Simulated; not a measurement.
Start from `NCF` and change one atom or group to get `NC(F)[SiH3]`.

PBE0-D4/def2-TZVP geometries, multiplicity 1. Each molecule was computed in one conformer, which needn't be the lowest.

```tsv
property	`NCF`
HOMO energy (ωB97M-V/def2-TZVPP) / eV	-10.40
HOMO energy (B3LYP/def2-TZVPP) / eV	-7.72
HOMO–LUMO gap (PBE/def2-TZVPP) / eV	6.73
HOMO–LUMO gap (ωB97M-V/def2-TZVPP) / eV	12.95
size of the dipole moment (B3LYP/def2-TZVPP) / D	1.18
LUMO energy (ωB97M-V/def2-TZVPP) / eV	2.54
```

Give the same properties after the change, and the shifts. (An estimate is asked.)

The calculation gave: 
```tsv
property	`NC(F)[SiH3]`	shift
HOMO energy (ωB97M-V/def2-TZVPP) / eV	-10.38	0.02
HOMO energy (B3LYP/def2-TZVPP) / eV	-7.75	-0.03
HOMO–LUMO gap (PBE/def2-TZVPP) / eV	6.22	-0.51
HOMO–LUMO gap (ωB97M-V/def2-TZVPP) / eV	12.48	-0.47
size of the dipole moment (B3LYP/def2-TZVPP) / D	1.26	0.08
LUMO energy (ωB97M-V/def2-TZVPP) / eV	2.09	-0.45
```

The zero-point energy changes by 37.0 kJ/mol with +9 modes. Dipoles are sizes alone; their direction can turn.

B3LYP here is the variant with VWN-RPA as its local correlation; programs differ in this.

Positive LUMOs are unbound, so they and the gaps depend on the basis.

Wall-clock times of runs on species here (7 to 10 atoms): PBE0-D4/def2-TZVPP single point (2 runs), 1.1 to 4.2 s each; PBE0-D4/def2-TZVP vibrational analysis (2 runs), 32 s to 2.5 min each. They ran on 2 threads of Arm Neoverse V1 or Arm Neoverse V2. The hosts were shared, and the program was a development build.
